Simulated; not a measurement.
Input:

Input:
```yaml
crystal:
  periodic: [false, false, false]
  atoms:
    - {symbol: O, position_ang: [-1.07062083, 0.45294967, 0.28778807]}
    - {symbol: C, position_ang: [-0.11330540, -0.51406056, -0.06751914]}
    - {symbol: O, position_ang: [1.17599322, 0.02511925, -0.22499623]}
    - {symbol: H, position_ang: [-1.11990315, 1.10353250, -0.42323741]}
    - {symbol: H, position_ang: [-0.34489975, -0.98475515, -1.02619164]}
    - {symbol: H, position_ang: [-0.14958005, -1.25867342, 0.73152913]}
    - {symbol: H, position_ang: [1.45123623, 0.39970806, 0.62068013]}
basis:
  gaussian:
    orbitals: def2-TZVP
hamiltonian:
  xc: {name: PBE}
relax: {f_tol: 0.003, max_steps: 100}
```

Task: What final total energy does it print?

Result: -190.82162 Eh (PBE/def2-TZVP). The basis has 117 functions.
